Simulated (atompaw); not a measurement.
**What one change does to a pseudopotential (francium, PAW (atompaw))**

```
Element                 : Fr
Generator               : atompaw 4.2.0.5
Type                    : PAW
Functional              : PBE
Relativity              : scalar-relativistic
Frozen core             : [Xe] 4f14 5d10
Valence charge          : 9
Reference configuration : 6s2 6p6 7s1 7p0
Partial waves           : 6s (bound): rc 3.00 bohr; 7s (bound): rc 3.00 bohr; 6p (bound): rc 3.00 bohr; 7p (bound, empty): rc 3.00 bohr; 6d channel at 0.2 Ry: rc 3.00 bohr
Local potential         : bessel scheme, radius 1.95 bohr
Core correction         : smooth core density matched at 2.90 bohr
Augmentation charge     : sinc compensation charge, radius 2.40 bohr; PAW radius 3.00 bohr; waves and projectors: custom polynom vanderbiltortho
```

Change: reference 6s2 6p6 6d0 7s0 7p1; added wave 6d (bound): rc 3.00 bohr; added wave 6d channel at 0.25 Ry: rc 3.00 bohr; removed wave 6d channel at 0.2 Ry: rc 3.00 bohr.

Cutoffs: the cutoffs (Ry, on a coarse ladder) from which the occupation-weighted sum of valence levels, in a spherical-Bessel basis at the reference potential, stays within 10 and 1 mRy of its value at 400 Ry; they do not see the model core or the augmentation charge, which bear on the density cutoff.

**Question.** What does the change do?

**Answer.** The potential gets softer (8 Ry and 15 Ry → 8 Ry and 12 Ry); neither file shows a bound ghost.

| quantity | base | changed |
| --- | --- | --- |
| cutoff, loose | 8 Ry | 8 Ry |
| cutoff, tight | 15 Ry | 12 Ry |
| bound ghosts | none | none |
| s: phases at 3.00 bohr within 0.05 rad from the reference energy up to (Ry; the scan ends near 5) | 3.9 | 3.9 |
| p: phases at 3.00 bohr within 0.05 rad from the reference energy up to (Ry; the scan ends near 5) | 2.2 | 2.2 |
| d: phases at 3.00 bohr within 0.05 rad from the reference energy up to (Ry; the scan ends near 5) | 2.4 | 3.2 |
| lowest overlap eigenvalue by channel | s 0.40, p 0.80, d 0.96 | s 0.39, p 0.79, d 0.83 |

 The cutoffs see the waves, projectors and local potential, not the compensation charge or the core.

Cost: two timed runs behind this took 1.7 min of wall time each, on one thread (processor not recorded).
